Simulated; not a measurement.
Compare A (`CS[Si]O`) with its isomer B (`O[SiH2]C=S`).

Program: an electronic-structure code. Geometries: PBE0-D4/def2-TZVP. ΔE: electronic, gas phase. CBS: MP2 limit from def2 TZ/QZ plus the TZ coupled-cluster correction, frozen cores. This one scheme is used for every species. DFT in def2-TZVPP. B3LYP here is the variant with VWN-RPA as its local correlation; programs differ in this. One conformer a species, not always the lowest.

A:

Z-matrix (Å, degrees):
```
C
S 1 1.813
H 1 1.089 2 109.1
H 1 1.089 2 109.1 3 -119.7
H 1 1.092 2 110.5 3 120.1
Si 2 2.146 1 99.6 3 -120.1
O 6 1.649 2 101.1 1 180.0
H 7 0.961 6 121.6 2 -0.0
```

B:

```xyz
8

O     0.6372    1.3253    0.9007
Si    0.4296   -0.2719    0.6270
C    -0.6376   -0.4519   -0.9171
S    -1.1609    0.8609   -1.6960
H     0.1868    1.8705    0.2402
H    -0.2669   -0.9357    1.7594
H     1.7248   -0.9592    0.3864
H    -0.9130   -1.4380   -1.3007
```

Problem. Which isomer does CCSD(T)/CBS put lower? Give the gap. (An estimate is asked.)

Solution. Computed: A, by 17.7 kcal/mol.

Problem. Give E(B) − E(A) in kcal/mol with CCSD(T)/def2-TZVPP, B2PLYP, CCSD/def2-TZVPP, PBE0-D4, r2SCAN-D4, B3LYP-D4, MP2/def2-TZVPP. (Best estimate.)

Solution. Computed: CCSD(T)/def2-TZVPP 17.0, B2PLYP 18.1, CCSD/def2-TZVPP 17.4, PBE0-D4 21.8, r2SCAN-D4 18.9, B3LYP-D4 19.5, MP2/def2-TZVPP 17.0. None reverses the order clearly.

Largest T1 diagnostic: 0.015.

In def2-TZVPP, CCSD(T) changes the Hartree–Fock value by +1.6 kcal/mol (the triples alone add −0.4 kcal/mol) and MP2 changes it by +1.6 kcal/mol.

Wall-clock times of runs on species here (8 atoms): PBE0-D4/def2-TZVPP single point (2 runs), 2.6 to 3.6 s each; r2SCAN-D4/def2-TZVPP single point (2 runs), 3.8 to 7.5 s each; PBE0-D4/def2-TZVP relaxation (2 runs), 33 to 48 s each; PBE0-D4/def2-TZVP vibrational analysis, 2.2 min. They ran on 2 threads of AMD EPYC 7R13 or Arm Neoverse V1. The hosts were shared, and the program was a development build.
